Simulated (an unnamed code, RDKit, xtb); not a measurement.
Molecule: bicarbonate, CHO₃, charge -1, multiplicity 1. It need not be the lowest isomer of its formula. SMILES: O=C([O-])O

Atoms: O1, C2, O3, O4, H5. Bonds: O1-C2, O1-H5, C2-O3, C2-O4.

Optimised bond lengths (Å) and angles (degrees) at several levels: GFN-FF with xtb; MMFF94 with RDKit; r2SCAN/def2-TZVP with the unnamed code; PBE0/def2-TZVP with the unnamed code; wB97X-V/def2-TZVP with the unnamed code.

```json
[
 {"coordinate": "O1-C2", "GFN-FF": "1.389", "MMFF94": "1.325", "r2SCAN/def2-TZVP": "[?]", "PBE0/def2-TZVP": "1.432", "wB97X-V/def2-TZVP": "1.435"},
 {"coordinate": "O1-H5", "GFN-FF": "0.990", "MMFF94": "0.979", "r2SCAN/def2-TZVP": "[?]", "PBE0/def2-TZVP": "0.962", "wB97X-V/def2-TZVP": "0.963"},
 {"coordinate": "C2-O3", "GFN-FF": "1.246", "MMFF94": "1.255", "r2SCAN/def2-TZVP": "1.249", "PBE0/def2-TZVP": "1.246", "wB97X-V/def2-TZVP": "1.249"},
 {"coordinate": "C2-O4", "GFN-FF": "1.246", "MMFF94": "1.251", "r2SCAN/def2-TZVP": "1.233", "PBE0/def2-TZVP": "1.230", "wB97X-V/def2-TZVP": "1.233"},
 {"coordinate": "C2-O1-H5", "GFN-FF": "105.9", "MMFF94": "91.2", "r2SCAN/def2-TZVP": "[?]", "PBE0/def2-TZVP": "101.3", "wB97X-V/def2-TZVP": "101.5"},
 {"coordinate": "O1-C2-O3", "GFN-FF": "116.3", "MMFF94": "110.6", "r2SCAN/def2-TZVP": "113.3", "PBE0/def2-TZVP": "113.4", "wB97X-V/def2-TZVP": "113.3"},
 {"coordinate": "O1-C2-O4", "GFN-FF": "119.2", "MMFF94": "117.8", "r2SCAN/def2-TZVP": "[?]", "PBE0/def2-TZVP": "114.3", "wB97X-V/def2-TZVP": "114.4"},
 {"coordinate": "O3-C2-O4", "GFN-FF": "124.5", "MMFF94": "131.6", "r2SCAN/def2-TZVP": "[?]", "PBE0/def2-TZVP": "132.3", "wB97X-V/def2-TZVP": "132.3"}
]
```

Task: Some entries are withheld; supply them.

Result: 
- O1-C2, r2SCAN/def2-TZVP: 1.453
- O1-H5, r2SCAN/def2-TZVP: 0.966
- C2-O1-H5, r2SCAN/def2-TZVP: 101.0
- O1-C2-O4, r2SCAN/def2-TZVP: 113.9
- O3-C2-O4, r2SCAN/def2-TZVP: 132.8
